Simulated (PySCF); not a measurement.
Members of one series of related molecules.

All values: PBE0/pcSseg-1 (PySCF) at GFN2-xTB geometries, gas phase, one conformer each.

Question: Rank by the lowest IAO charge on any atom, lowest value first.
A. `C=C[C@@]1(S(C)(=O)=O)[SiH2][C@H]1C`
B. `C#C[C@@]1(C=C)[SiH2][C@@H]1C`
C. `C=C[C@@]1(C(C)=S)[SiH2][C@@H]1C`
D. `[SiH2]1[C@@H](C)[C@]1(C=C)CO`
E. `C=C[C@@]1(C(=O)O)[SiH2][C@H]1C`
F. `C=C[C@@]1(S(=O)(=O)O)[SiH2][C@@H]1C`

Answer: A (-0.909 e), F (-0.880 e), D (-0.552 e), E (-0.518 e), C (-0.430 e), B (-0.410 e).

Question: Rank by the highest IAO charge on any atom, lowest value first.
A. `C=C[C@@]1(S(C)(=O)=O)[SiH2][C@H]1C`
B. `C=C[C@@]1(S(=O)(=O)O)[SiH2][C@@H]1C`
C. `C=C[C@@]1(CCC)[SiH2][C@H]1C`
D. `C=C[C@@]1(C#CC)[SiH2][C@@H]1C`
E. `[C@H]1([SiH2][C@H]1C=C)C`
F. `C=C[C@@]1(C(C)=S)[SiH2][C@@H]1C`

Answer: C (+0.591 e), E (+0.614 e), D (+0.639 e), F (+0.681 e), A (+1.993 e), B (+2.151 e).

Question: Rank by HOMO–LUMO gap, highest first.
A. `C=C[C@@]1(C#CC)[SiH2][C@@H]1C`
B. `C=C[C@@]1(C(=O)O)[SiH2][C@H]1C`
C. `C=C[C@@]1(CC)[SiH2][C@@H]1C`
D. `C=C[C@@]1(S(=O)(=O)O)[SiH2][C@@H]1C`
E. `C=C[C@@]1(C(C)=S)[SiH2][C@@H]1C`

Answer: D (6.17 eV), C (6.01 eV), B (5.69 eV), A (5.46 eV), E (4.08 eV).

All values together:

| SMILES | change | formula | μ (D) | HOMO (eV) | LUMO (eV) | lowest IAO charge (e) | highest IAO charge (e) | lowest Hirshfeld charge (e) | highest Hirshfeld charge (e) |
| --- | --- | --- | --- | --- | --- | --- | --- | --- | --- |
| C=C[C@@H]1[SiH2][C@H]1C | parent | C5H10Si | 0.79 | -6.23 | -0.20 | -0.406 (C) | +0.614 (Si) | -0.126 (C) | +0.297 (Si) |
| C=CC[C@@]1(C=C)[SiH2][C@@H]1C | H on C replaced by allyl | C8H14Si | 0.87 | -6.20 | -0.05 | -0.409 (C) | +0.597 (Si) | -0.121 (C) | +0.290 (Si) |
| C=C[C@@]1(CC)[SiH2][C@@H]1C | H on C replaced by C2H5 | C7H14Si | 0.67 | -6.16 | -0.15 | -0.410 (C) | +0.588 (Si) | -0.121 (C) | +0.289 (Si) |
| C=C[C@@]1(N(C)C)[SiH2][C@@H]1C | H on C replaced by NMe2 | C7H15NSi | 0.43 | -5.93 | -0.23 | -0.408 (C) | +0.598 (Si) | -0.122 (C) | +0.290 (Si) |
| C=C[C@@]1(C(C)=S)[SiH2][C@@H]1C | H on C replaced by C(S)CH3 | C7H12SSi | 3.04 | -5.91 | -1.83 | -0.430 (C) | +0.681 (Si) | -0.146 (S) | +0.334 (Si) |
| C=C[C@@]1(C(=O)O)[SiH2][C@H]1C | H on C replaced by COOH | C6H10O2Si | 1.43 | -6.42 | -0.73 | -0.518 (O) | +0.662 (Si) | -0.282 (O) | +0.321 (Si) |
| C#C[C@@]1(C=C)[SiH2][C@@H]1C | H on C replaced by ethynyl | C7H10Si | 1.53 | -6.16 | -0.39 | -0.410 (C) | +0.639 (Si) | -0.125 (C) | +0.315 (Si) |
| C=C[C@@]1(CO)[SiH2][C@H]1C | H on C replaced by CH2OH | C6H12OSi | 1.58 | -6.29 | -0.23 | -0.552 (O) | +0.610 (Si) | -0.235 (O) | +0.298 (Si) |
| C=C[C@@]1(C#CC)[SiH2][C@@H]1C | H on C replaced by propynyl | C8H12Si | 1.01 | -5.89 | -0.43 | -0.433 (C) | +0.639 (Si) | -0.121 (C) | +0.311 (Si) |
| C=C[C@@]1(S(=O)(=O)O)[SiH2][C@@H]1C | H on C replaced by SO3H | C5H10O3SSi | 3.08 | -7.05 | -0.88 | -0.880 (O) | +2.151 (S) | -0.308 (O) | +0.554 (S) |
| C=C[C@@]1(CCC)[SiH2][C@H]1C | H on C replaced by nPr | C8H16Si | 0.72 | -5.90 | -0.23 | -0.413 (C) | +0.591 (Si) | -0.120 (C) | +0.287 (Si) |
| C=C[C@@]1(S(C)(=O)=O)[SiH2][C@H]1C | H on C replaced by SO2CH3 | C6H12O2SSi | 4.20 | -6.83 | -0.69 | -0.909 (O) | +1.993 (S) | -0.307 (O) | +0.514 (S) |

Conformers: `[CH2:1]=[CH:2][C@@H:3]1[SiH2:4][C@H:5]1[CH3:6]` with C1–C2–C3–Si4 51°; `[CH2:1]=[CH:2][CH2:3][C@@:4]1([CH:5]=[CH2:6])[SiH2:7][C@@H:8]1[CH3:9]` with C1–C2–C3–C4 -118°, C2–C3–C4–C5 -78°, C3–C4–C5–C6 3°; `[CH2:1]=[CH:2][C@@:3]1([CH2:4][CH3:5])[SiH2:6][C@@H:7]1[CH3:8]` with C1–C2–C3–C4 177°, C2–C3–C4–C5 70°; `[CH2:1]=[CH:2][C@@:3]1([N:4]([CH3:5])[CH3:6])[SiH2:7][C@@H:8]1[CH3:9]` with C1–C2–C3–N4 169°, C2–C3–N4–C5 -59°; `[CH2:1]=[CH:2][C@@:3]1([C:4]([CH3:5])=[S:6])[SiH2:7][C@@H:8]1[CH3:9]` with C1–C2–C3–C4 134°, C2–C3–C4–C5 -3°; `[CH2:1]=[CH:2][C@@:3]1([C:4](=[O:5])[OH:6])[SiH2:7][C@H:8]1[CH3:9]` with C1–C2–C3–C4 -56°, C2–C3–C4–O5 -175°, C3–C4–O6–H 179°; `[CH:1]#[C:2][C@@:3]1([CH:4]=[CH2:5])[SiH2:6][C@@H:7]1[CH3:8]` with C2–C3–C4–C5 10°; `[CH2:1]=[CH:2][C@@:3]1([CH2:4][OH:5])[SiH2:6][C@H:7]1[CH3:8]` with C1–C2–C3–C4 -8°, C2–C3–C4–O5 80°, C3–C4–O5–H -57°; `[CH2:1]=[CH:2][C@@:3]1([C:4]#[C:5][CH3:6])[SiH2:7][C@@H:8]1[CH3:9]` with C1–C2–C3–C4 168°; `[CH2:1]=[CH:2][C@@:3]1([S:4](=[O:5])(=[O:6])[OH:7])[SiH2:8][C@@H:9]1[CH3:10]` with C1–C2–C3–S4 163°, C2–C3–S4–O5 37°, C3–S4–O7–H 118°; `[CH2:1]=[CH:2][C@@:3]1([CH2:4][CH2:5][CH3:6])[SiH2:7][C@H:8]1[CH3:9]` with C1–C2–C3–C4 -26°, C2–C3–C4–C5 -59°, C3–C4–C5–C6 -65°; `[CH2:1]=[CH:2][C@@:3]1([S:4]([CH3:5])(=[O:6])=[O:7])[SiH2:8][C@H:9]1[CH3:10]` with C1–C2–C3–S4 -22°, C2–C3–S4–C5 -63°.

Question: Give the shifts from the parent, `C=C[C@@H]1[SiH2][C@H]1C`.

Answer: 
```json
{"SMILES": "C=CC[C@@]1(C=C)[SiH2][C@@H]1C", "change in μ (D)": "+0.08", "change in HOMO (eV)": "+0.03", "change in LUMO (eV)": "+0.15"}
{"SMILES": "C=C[C@@]1(CC)[SiH2][C@@H]1C", "change in μ (D)": "-0.12", "change in HOMO (eV)": "+0.07", "change in LUMO (eV)": "+0.05"}
{"SMILES": "C=C[C@@]1(N(C)C)[SiH2][C@@H]1C", "change in μ (D)": "-0.36", "change in HOMO (eV)": "+0.30", "change in LUMO (eV)": "-0.03"}
{"SMILES": "C=C[C@@]1(C(C)=S)[SiH2][C@@H]1C", "change in μ (D)": "+2.25", "change in HOMO (eV)": "+0.32", "change in LUMO (eV)": "-1.63"}
{"SMILES": "C=C[C@@]1(C(=O)O)[SiH2][C@H]1C", "change in μ (D)": "+0.64", "change in HOMO (eV)": "-0.19", "change in LUMO (eV)": "-0.53"}
{"SMILES": "C#C[C@@]1(C=C)[SiH2][C@@H]1C", "change in μ (D)": "+0.74", "change in HOMO (eV)": "+0.07", "change in LUMO (eV)": "-0.19"}
{"SMILES": "C=C[C@@]1(CO)[SiH2][C@H]1C", "change in μ (D)": "+0.79", "change in HOMO (eV)": "-0.06", "change in LUMO (eV)": "-0.03"}
{"SMILES": "C=C[C@@]1(C#CC)[SiH2][C@@H]1C", "change in μ (D)": "+0.22", "change in HOMO (eV)": "+0.34", "change in LUMO (eV)": "-0.23"}
{"SMILES": "C=C[C@@]1(S(=O)(=O)O)[SiH2][C@@H]1C", "change in μ (D)": "+2.29", "change in HOMO (eV)": "-0.82", "change in LUMO (eV)": "-0.68"}
{"SMILES": "C=C[C@@]1(CCC)[SiH2][C@H]1C", "change in μ (D)": "-0.07", "change in HOMO (eV)": "+0.33", "change in LUMO (eV)": "-0.03"}
{"SMILES": "C=C[C@@]1(S(C)(=O)=O)[SiH2][C@H]1C", "change in μ (D)": "+3.41", "change in HOMO (eV)": "-0.60", "change in LUMO (eV)": "-0.49"}
```

Cost: 12 timed runs behind this (PBE0/pcSseg-1 NMR shielding; inputs of 16 to 25 atoms) took 36 s to 1.8 min of wall time each (median 67 s), on one thread of Arm Neoverse N1 or Arm Neoverse V1. The hosts were shared with other jobs.
